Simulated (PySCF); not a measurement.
C3H8N, doublet, at a GFN2-xTB geometry; LC-WPBE/6-31G, TDA (PySCF).

A correct input:

Input for PySCF:
```python
from pyscf import gto, scf, dft, tdscf

mol = gto.Mole()
mol.atom = '''
    C    -0.62353845    1.28745272    0.14572848
    C    -0.01895542   -0.03717465    0.39342341
    C     1.43021444   -0.12030881   -0.07550985
    N    -0.79494498   -1.07368365   -0.32291365
    H    -0.42272115    1.79522761   -0.77993953
    H    -1.47099901    1.61285578    0.71974945
    H    -0.07895861   -0.29950011    1.45596588
    H     2.04974001    0.55918584    0.50313105
    H     1.50212398    0.15140109   -1.12652452
    H     1.79860892   -1.13472064    0.04825150
    H    -0.77592825   -0.88702140   -1.32112560
    H    -1.76357450   -1.06145809   -0.02096494
'''
mol.basis = '6-31g'
mol.spin = 1
mol.verbose = 4
mol.build()

mf = dft.UKS(mol)
mf.xc = 'lc_wpbe'
mf.kernel()
td = mf.TDA()
td.nstates = 5
td.kernel()
td.analyze()
```

It converges to -173.65843 Eh.

Edit:
```diff
 mf.kernel()
-td = mf.TDA()
+td = mf.TDDFT_TDA()
 td.nstates = 5
```

Task: Predict the outcome of the edited job.

Result: The class name is misspelt. The run stops with an error: `AttributeError: 'UKS' object has no attribute 'TDDFT_TDA'`.

Edit:
```diff
 mf.xc = 'lc_wpbe'
+mf.max_cycle = 2
 mf.kernel()
```

Task: What happens when this is run?

Result: The response ran on an unconverged SCF. The run doesn't converge: `WARN: Ground state SCF is not converged`.

Edit:
```diff
 td = mf.TDA()
-td.nstates = 5
+td.nstate = 5
 td.kernel()
```

Task: What does the program do after this edit?

Result: td.nstate is no attribute, so the default of three states ran. The run ends without an error and gives excitation energies of 4.82, 6.81, 7.14 eV, where the correct input gives 4.82, 6.81, 7.14, 7.63, 8.15 eV.
